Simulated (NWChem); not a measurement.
System: CH6FInO; SMILES of its parts CO.[F][InH2]

NWChem input:

```
start job
memory heap 200 mb stack 900 mb global 1100 mb
geometry units angstroms noautoz
  In     0.243236    -0.767893     0.028320
  H      0.522956    -0.782595    -1.665810
  H      0.923118    -1.466154     1.434083
  F     -1.689681    -0.207944     0.385624
  C      0.257255     2.573704    -0.440709
  O      0.072385     1.520495     0.480424
  H     -0.115194     2.319973    -1.448217
  H      1.333192     2.785030    -0.509173
  H     -0.250380     3.487198    -0.091485
  H     -0.883849     1.260547     0.544757
end
basis spherical
  In library def2-svp
  H library def2-svp
  F library def2-svp
  C library def2-svp
  O library def2-svp
end
ecp
  In library def2-ecp
end
dft
  xc mpw1k
  iterations 150
  mulliken
end
task dft energy
```

NWChem printed, in part:

```
             Northwest Computational Chemistry Package (NWChem) 7.3.0
             --------------------------------------------------------

 C1  symmetry detected

                             Geometry "geometry" -> ""
                             -------------------------

 Output coordinates in angstroms (scale by  1.889725989 to convert to a.u.)

  No.       Tag          Charge          X              Y              Z
 ---- ---------------- ---------- -------------- -------------- --------------
    1 In                  49.0000     0.22425272    -0.71803893    -0.00566831
    2 H                    1.0000     0.90427384    -0.66465870    -1.58150387
    3 H                    1.0000     0.53112320    -1.50010926     1.48435655
    4 F                    9.0000    -1.72658146    -0.11495597    -0.09462962
    5 C                    6.0000     0.41554075     2.63932151    -0.28494411
    6 O                    8.0000    -0.00648203     1.55172019     0.50936833
    7 H                    1.0000     0.29245949     2.44322271    -1.36409485
    8 H                    1.0000     1.48006246     2.81993640    -0.08206925
    9 H                    1.0000    -0.14365317     3.55141194    -0.02128676
   10 H                    1.0000    -0.95480398     1.31901768     0.32873007

 Effective nuclear repulsion energy (a.u.)     389.4027260838

                                 NWChem DFT Module
                                 -----------------

 Summary of "ao basis" -> "ao basis" (spherical)
 ------------------------------------------------------------------------------
       Tag                 Description            Shells   Functions and Types
 ---------------- ------------------------------  ------  ---------------------
 In                         def2-svp                10       26   4s4p2d
 H                          def2-svp                 3        5   2s1p
 F                          def2-svp                 6       14   3s2p1d
 C                          def2-svp                 6       14   3s2p1d
 O                          def2-svp                 6       14   3s2p1d

            General Information
            -------------------
          SCF calculation type: DFT
          Wavefunction type:  closed shell.
          No. of atoms     :    10
          No. of electrons :    50
           Alpha electrons :    25
            Beta electrons :    25
          Charge           :     0
          Spin multiplicity:     1
          Use of symmetry is: off; symmetry adaption is: off
          Maximum number of iterations: 150
          AO basis - number of functions:    98
                     number of shells:    46
          Convergence on energy requested:  1.00D-06
          Convergence on density requested:  1.00D-05
          Convergence on gradient requested:  5.00D-04

              XC Information
              --------------
                        MPW1K Method XC Functional
                     Hartree-Fock (Exact) Exchange  0.428
                        mPW91  Exchange Functional  0.572
                Perdew 1991 Correlation Functional  1.000 non-local
            Perdew 1991 LDA Correlation Functional  1.000 local

             Grid Information
             ----------------
          Grid used for XC integration:  medium
          Radial quadrature: Mura-Knowles
          Angular quadrature: Lebedev.
          Tag              B.-S. Rad. Rad. Pts. Rad. Cut. Ang. Pts.
          ---              ---------- --------- --------- ---------
          In                  1.55      123          11.0       590
          H                   0.35       45          13.0       434
          F                   0.50       49          11.0       434
          C                   0.70       49          11.0       434
          O                   0.60       49           9.0       434
          Grid pruning is: on
          Number of quadrature shells:   540
          Spatial weights used:  Erf1

      Superposition of Atomic Density Guess
      -------------------------------------

 Sum of atomic energies:        -432.65445171

      Non-variational initial energy
      ------------------------------

 Total energy =    -404.809815
 1-e energy   =   -1052.127299
 2-e energy   =     435.419688
 HOMO         =      -0.343681
 LUMO         =       0.018509

     ---------------------------------------------
      Total Density - Mulliken Population Analysis
     ---------------------------------------------

    Atom       Charge   Shell Charges
 -----------   ------   -------------------------------------------------------
    1 In  21    20.01   2.60 -0.60  0.77  0.39  3.23  2.76  0.61  0.21  9.70  0.34
    2 H    1     1.16   0.65  0.50  0.01
    3 H    1     1.15   0.65  0.49  0.01
    4 F    9     9.78   1.99  1.16  0.81  3.58  2.24  0.00
    5 C    6     5.88   1.99  0.92  0.22  1.84  0.86  0.05
    6 O    8     8.60   1.99  1.09  0.65  2.98  1.89  0.01
    7 H    1     0.93   0.69  0.22  0.02
    8 H    1     0.92   0.69  0.21  0.02
    9 H    1     0.93   0.69  0.21  0.02
   10 H    1     0.64   0.51  0.08  0.06

   convergence    iter        energy       DeltaE   RMS-Dens  Diis-err
 ---------------- ----- ----------------- --------- --------- ---------
 d= 0,ls=0.0,diis     1   -406.6734351370 -6.19D+02  1.27D-02  7.08D-01
 d= 0,ls=0.0,diis     2   -406.6590401373  1.44D-02  6.17D-03  1.18D+00
 d= 0,ls=0.0,diis     3   -406.7599123068 -1.01D-01  7.32D-04  8.41D-03
 d= 0,ls=0.0,diis     4   -406.7603856059 -4.73D-04  3.18D-04  3.56D-03
 d= 0,ls=0.0,diis     5   -406.7607068038 -3.21D-04  7.09D-05  1.26D-04
  Resetting Diis
 d= 0,ls=0.0,diis     6   -406.7607180120 -1.12D-05  1.98D-05  7.04D-06
 d= 0,ls=0.0,diis     7   -406.7607188575 -8.46D-07  6.75D-06  3.33D-07

[...]
```

Level: MPW1K/def2-SVP with def2 effective core potentials on In. All runs use the structure optimised with PBE0/def2-SVP. No frequency run checked for a minimum. def2 effective core potentials on In; no spin-orbit coupling.
